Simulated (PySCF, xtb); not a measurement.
C3H7ClSi, SMILES C[SiH2]/C=C/Cl. Other conformers were not sampled.

Harmonic wavenumbers (cm⁻¹) from GFN2-xTB (xtb) at its own minimum, in rising order: 41, 106, 119, 185, 231, 311, 459, 567, 668, 700, 739, 758, 775, 784, 827, 848, 992, 1175, 1257, 1370, 1482, 1485, 1632, 2217, 2237, 3034, 3036, 3045, 3054, 3076.

**Question.** What does PySCF with ωB97X-D3(BJ)/def2-SVP give at its own minimum? (Estimate from the structure and the level; the computed values follow.)

**Answer.** 71, 127, 151, 205, 262, 337, 497, 658, 693, 737, 806, 835, 850, 894, 923, 964, 997, 1191, 1286, 1314, 1444, 1445, 1696, 2240, 2242, 3069, 3171, 3175, 3189, 3224. Paired by order, the mean absolute difference is 58 cm⁻¹ and the zero-point energies are 53.2 and 55.3 kcal/mol.
